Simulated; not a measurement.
Consider the substitution at a C–Te bond: `CC(F)[TeH]` + `BO` → `BOC(C)F` + H₂Te.

Program: an electronic-structure code. Geometries: PBE0-D4/def2-TZVP. ΔE: electronic, gas phase. CCSD(T)/CBS is the MP2 limit (def2-TZVPP, def2-QZVPP) plus CCSD(T) − MP2 in def2-TZVPP, frozen cores. This one scheme is used for every species. DFT in def2-TZVPP. def2 core potentials past Kr. For Te outer-core shells are correlated without core-valence functions, which leaves a few kJ/mol of doubt a bond. Each species was taken in one conformer, which may not be the lowest.

`CC(F)[TeH]`:

Cartesian coordinates in Å:
```
C -0.541 -0.838 -0.098
C 0.417 0.247 -0.486
F 1.502 -0.294 -1.142
Te 1.255 1.336 1.211
H -0.066 -1.555 0.573
H -1.409 -0.411 0.409
H -0.886 -1.362 -0.995
H -0.034 0.986 -1.150
H -0.238 1.889 1.677
```

`BO`:

Cartesian coordinates in Å:
```
B 0.325 -0.246 -0.104
O -0.343 0.913 0.054
H 1.437 -0.173 -0.539
H -0.189 -1.294 0.183
H -1.230 0.800 0.406
```

`BOC(C)F`:

Z-matrix (Å, degrees):
```
C
O 1 1.398
F 1 1.372 2 107.2
C 1 1.500 2 110.2 3 -119.0
H 1 1.096 2 109.8 3 115.6
B 2 1.348 1 121.4 3 -99.8
H 4 1.091 1 109.5 2 56.6
H 4 1.090 1 109.9 2 176.7
H 4 1.091 1 110.0 2 -63.2
H 6 1.194 2 116.8 1 178.0
H 6 1.201 2 119.9 1 -2.9
```

H₂Te:

Cartesian coordinates in Å:
```
Te -0.719 -0.263 0.134
H 0.606 0.043 1.079
H 0.113 0.220 -1.213
```

| level | ΔE (kJ/mol) |
| --- | --- |
| ωB97X-V | -13.0 |
| SCS-MP2/def2-QZVPP | 1.5 |

Q: What does CCSD(T)/CBS give? (Estimate.)

A: Computed: +0.4 kJ/mol. The listed levels differ from it by -13.4, 1.1 kJ/mol.

Largest T1 diagnostic among the species: 0.014.

From PBE to PBE0 (25 % exact exchange), in def2-TZVPP and without D4, ΔE moves by −5.9 kJ/mol. The D4 term adds +4.3 kJ/mol with B3LYP and +2.0 kJ/mol with PBE0; it sums over pairs of atoms, weighted by their polarisabilities, and B3LYP, whose exchange is more repulsive, gets the larger term.

B3LYP here is the variant with VWN-RPA as its local correlation; programs differ in this.

CCSD(T)/CBS has its own doubt, a few kJ/mol and more with outer-core shells, so smaller differences from it don't rank the levels.

Wall times of runs on species here (3 to 11 atoms): PBE0-D4/def2-TZVPP single point (4 runs), 0.25 to 2.5 s each on 2 to 4 threads; wB97X-V/def2-TZVPP single point (4 runs), 0.75 to 6 s each on 2 to 4 threads; PBE0-D4/def2-TZVP relaxation (4 runs), 1.4 to 33 s each on 2 to 4 threads; MP2/def2-QZVPP single point (2 runs), 13 to 18 s each on 4 threads; CCSD(T)/def2-QZVPP single point (2 runs), 3 to 37 s each on 2 threads; CCSD(T)/def2-TZVPP single point (4 runs), 0.75 s to 1.9 min each on 2 to 4 threads. They ran on Arm Neoverse V2 or virtual AMD Turin (where recorded). Some hosts were shared, and the program was a development build.
